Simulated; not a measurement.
Input (wB97X-V/def2-TZVPD):

Input:
```yaml
crystal:
  periodic: [false, false, false]
  atoms:
    - {symbol: Mg, position_ang: [0.76862717, 0.74646260, 1.00834911]}
    - {symbol: Cl, position_ang: [0.69058726, -0.01949835, -1.26968230]}
    - {symbol: Cl, position_ang: [-1.23314762, -0.50741643, 0.55790645]}
basis:
  gaussian:
    orbitals: def2-TZVPD
hamiltonian:
  xc: {name: wB97X-V}
magnetization: {spin_polarized: true, initial_magnetization: 2}
output: {forces: true}
```

Output:

```
WARN dft: RAYON_NUM_THREADS=1 ignored (pool sized by the plan → 1); use --threads N
Functional definition: wB97X-V
integrals: 0.08 GiB planned
886 factors; their error is unknown
integrals: 0.12 GiB planned
231 factors; integrals over basis functions are off by at most 3.8e-5 eV
mean field: 0.93 GiB planned
mean field evaluation 1: about -30485.1887 eV, gradient 9.0e0 eV
mean field evaluation 2: about -30485.8296 eV, gradient 5.4e0 eV
mean field evaluation 4: about -30486.0037 eV, gradient 4.8e-1 eV
mean field evaluation 8: about -30486.0745 eV, gradient 6.4e-2 eV
mean field evaluation 16: about -30486.0747 eV, gradient 2.9e-4 eV
mean field -30486.07466370 eV, -1120.3425796876 hartree, gradient 9.7e-6 eV, S^2 2.007210; 1 other end points of the search recorded, 0 dependent functions left out
the calculation of the forces begins
reference -30486.07466264 eV, -1120.3425796483 hartree; 24, 22 occupied and 103, 105 virtual orbitals, 886 factors
Total energy: -30486.07466264 eV, -1120.3425796483 hartree
Atom 0 at     0.768627     0.746463     1.008349 Å, force    -0.050147    -0.048701    -0.065787 eV/Å
Atom 1 at     0.690587    -0.019498    -1.269682 Å, force    -0.233599    -0.041257     0.278638 eV/Å
Atom 2 at    -1.233148    -0.507416     0.557906 Å, force     0.283746     0.089958    -0.212851 eV/Å
Dipole moment:     0.218079     0.211790     0.286094 e Å
```
